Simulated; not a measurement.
Input:

Input:
```yaml
crystal:
  periodic: [false, false, false]
  atoms:
    - {symbol: Hf, position_ang: [0.06899858, 0.13824976, 0.11353732]}
    - {symbol: O, position_ang: [0.79805456, -0.42960949, -1.41901862]}
    - {symbol: O, position_ang: [-1.41904176, -0.81463831, 0.39718275]}
basis:
  gaussian:
    orbitals: def2-TZVP
hamiltonian:
  xc: {name: PBE0}
```

**Question.** Predict the final energy.

**Answer.** -198.37522 Eh (PBE0/def2-TZVP). The basis has 102 functions.
